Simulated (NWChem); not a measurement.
|  | SMILES | formula | geometry optimised at |
|---|---|---|---|
| A | o1cccc1N | C4H5NO | PBE0/def2-SVP |
| B | c1([SiH3])cncs1 | C3H5NSSi | PBE0/def2-SVP |
| C | C(=C)B(F)F | C2H3BF2 | PBE0/def2-SVP |
| D | C/N=C/C[SiH3] | C3H9NSi | B3LYP/6-31G* (spherical d) |

### Question
Rank by lowest singlet excitation energy, lowest first, as NWChem gives it at PBE/6-31+G*, TDA. Flexible species stand in one conformer each, which need not be the lowest.

### Answer
A (3.96 eV), B (4.70 eV), D (5.12 eV), C (6.18 eV)
